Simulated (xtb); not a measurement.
CH₈ClFSi₃, SMILES C[Si@H](Cl)[Si@@H](F)[SiH3]. All values are semi-empirical tight-binding results from xtb (GFN2-xTB unless named), good for trends rather than for accurate numbers. Geometry optimised at GFN2-xTB. The structure was generated by enumeration; whether it is a known compound was not checked. The values are those of a single conformer.

The geometry has at least one imaginary mode, so it is a saddle point at that level.

Computed properties:
| Quantity | Result |
|---|---|
| orbital gap | 3.68 eV |
| dipole moment | 0.65 D |
| static polarisability (D4 model) | 111.3 bohr³ |
| solvation energy, GFN2-xTB/ALPB(water) | -1.6 kcal/mol |
| solvation energy, GFN2-xTB/ALPB(octanol) | -4.8 kcal/mol |
